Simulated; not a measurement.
Compare A (`C[Si]1(Cl)CC1`) with its isomer B (`[SiH3]/C=C\CCl`).

Gas-phase electronic energies from the program, PBE0-D4/def2-TZVP geometries. CBS: MP2 limit from def2 TZ/QZ plus the TZ coupled-cluster correction, frozen cores. Functionals use def2-TZVPP. B3LYP here is the variant with VWN-RPA as its local correlation; programs differ in this. Each species was taken in one conformer, which may not be the lowest.

Problem. Which is lower in electronic energy at CCSD(T)/CBS, and by how much? (Estimate.)

Solution. The program gave: A, by 164.1 kJ/mol.

Problem. Give E(B) − E(A) in kJ/mol with CCSD(T)/def2-TZVPP, PBE-D4, B3LYP, HF/def2-TZVPP, B3LYP-D4, B2PLYP, MP2/def2-TZVPP. (An estimate is asked.)

Solution. The calculation gave: CCSD(T)/def2-TZVPP 160.1, PBE-D4 171.2, B3LYP 153.0, HF/def2-TZVPP 137.8, B3LYP-D4 153.5, B2PLYP 160.0, MP2/def2-TZVPP 177.6. None reverses the order clearly.

Largest T1 diagnostic: 0.011.

From PBE to PBE0 (25 % exact exchange), in def2-TZVPP and without D4, E(B) − E(A) moves by +8.2 kJ/mol. In def2-TZVPP, CCSD(T) changes the Hartree–Fock value by +22.3 kJ/mol (the triples alone add −0.4 kJ/mol) and MP2 changes it by +39.7 kJ/mol.

Wall times of runs on species here (12 atoms): PBE-D4/def2-TZVPP single point (2 runs), 2.4 to 2.8 s each; B3LYP-D4/def2-TZVPP single point (2 runs), 4.6 to 6 s each; PBE0-D4/def2-TZVP relaxation (2 runs), 18 to 91 s each; PBE0-D4/def2-TZVP vibrational analysis, 3.3 min. They ran on 4 threads of Arm Neoverse V2. The hosts were shared with other jobs. The program was a development build.
